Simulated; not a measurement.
Cost and result up the ladder for C₄₈H₄₆, a nanocrystal cut from hexagonal diamond (94 atoms). The state is a singlet with charge 0. Geometry: PBE-D4/def2-SVP.

Cartesian coordinates in Å:
```
C -2.019 0.527 -3.016
C -3.290 1.248 -2.552
C -1.908 -0.902 -2.382
C -3.104 -1.221 -1.460
C -1.702 -3.343 -1.284
C -2.989 -2.649 -0.822
C -3.267 1.316 -1.020
C -3.157 -0.113 -0.385
C -2.947 -2.556 0.707
C 0.510 0.700 -3.076
C -0.793 1.350 -2.600
C 0.626 -0.725 -2.444
C -0.604 -1.031 -1.556
C 0.816 -3.168 -1.338
C -0.487 -2.480 -0.909
C -0.762 1.484 -1.063
C -2.062 2.152 -0.571
C -0.650 0.040 -0.422
C -1.886 -0.221 0.493
C -0.459 -2.311 0.626
C -1.769 -1.671 1.139
C -2.011 2.294 0.954
C -1.898 0.870 1.591
C -1.691 -1.584 2.669
C 1.691 1.584 -2.669
C 1.898 -0.870 -1.591
C 2.011 -2.294 -0.954
C 1.769 1.671 -1.139
C 0.459 2.311 -0.626
C 1.886 0.221 -0.493
C 0.650 -0.040 0.422
C 2.062 -2.152 0.571
C 0.762 -1.484 1.063
C 0.487 2.480 0.909
C -0.816 3.168 1.338
C 0.604 1.031 1.556
C -0.626 0.725 2.444
C 0.793 -1.350 2.600
C -0.510 -0.700 3.076
C 2.947 2.556 -0.707
C 3.157 0.113 0.385
C 3.267 -1.316 1.020
C 2.989 2.649 0.822
C 1.702 3.343 1.284
C 3.104 1.221 1.460
C 1.908 0.902 2.382
C 3.290 -1.248 2.552
C 2.019 -0.527 3.016
H -2.023 0.436 -4.123
H -4.202 0.736 -2.919
H -3.317 2.275 -2.974
H -1.870 -1.643 -3.205
H -4.037 -1.187 -2.056
H -1.714 -3.541 -2.375
H -1.609 -4.335 -0.791
H -3.865 -3.255 -1.131
H -4.193 1.808 -0.653
H -4.041 -0.272 0.264
H -3.899 -2.161 1.117
H -2.820 -3.569 1.146
H 0.476 0.610 -4.183
H -0.873 2.371 -3.038
H 0.652 -1.469 -3.266
H 0.803 -3.383 -2.426
H 0.890 -4.154 -0.829
H -2.130 3.165 -1.029
H -0.370 -3.325 1.083
H -2.951 2.776 1.295
H -2.787 0.705 2.232
H -2.646 -1.203 3.087
H -1.558 -2.606 3.084
H 1.558 2.606 -3.084
H 2.646 1.203 -3.087
H 2.787 -0.705 -2.232
H 2.951 -2.776 -1.295
H 0.370 3.325 -1.083
H 2.130 -3.165 1.029
H -0.890 4.154 0.829
H -0.803 3.383 2.426
H -0.652 1.469 3.266
H 0.873 -2.371 3.038
H -0.476 -0.610 4.183
H 2.820 3.569 -1.146
H 3.899 2.161 -1.117
H 4.041 0.272 -0.264
H 4.193 -1.808 0.653
H 3.865 3.255 1.131
H 1.609 4.335 0.791
H 1.714 3.541 2.375
H 4.037 1.187 2.056
H 1.870 1.643 3.205
H 3.317 -2.275 2.974
H 4.202 -0.736 2.919
H 2.023 -0.436 4.123
```

The program on 11 threads of AMD EPYC 7R13 on a shared host and a whole NVIDIA H100 80GB HBM3. Times are rough, and most runs start from the orbitals of an earlier one. PBE0-D4/def2-TZVP serves as the yardstick here, not as an exact answer. Differences are given only for rows in sets of like size (and for xTB, whose basis is part of the method), since another set adds its own error. Binding counts from free atoms at the same level (C triplet, H doublet; other spins of the atoms weren't run), without zero-point energy or a counterpoise term.

Correlated methods freeze 48 core orbitals. The rows differ in basis, and correlated rows in double-zeta sets carry the largest basis error. Single mean-field runs in def2-SVP, def2-TZVP are fitted with def2-universal-jkfit.

Correlated methods converge slowly with the basis, most of all in double-zeta sets.

```
                            level  functions  binding energy per atom (eV)  difference from PBE0-D4/def2-TZVP (eV)
                PBE0-D4/def2-TZVP       1764                          5.19                                    0.00
                  PBE-D4/def2-SVP        902                          5.36                                       –
r2SCAN-D4/def2-TZVP (with forces)       1764                          5.11                                   -0.08
   PBE-D4/def2-TZVP (with forces)       1764                          5.26                                    0.07
            LDA (SPW92)/def2-TZVP       1764                          5.90                                    0.71
                     MP2/def2-SVP        902                          5.08                                       –
                 PBE0-D4/def2-SVP        902                          5.29                                       –
```

Question: Estimate how long each takes.

Answer: PBE-D4/def2-SVP 9.5 s; PBE0-D4/def2-SVP 11 s; LDA (SPW92)/def2-TZVP 15 s; PBE0-D4/def2-TZVP 18 s; MP2/def2-SVP 18 s; PBE-D4/def2-TZVP (with forces) 21 s; r2SCAN-D4/def2-TZVP (with forces) 27 s. On shared hardware such times vary by a factor of up to 3.
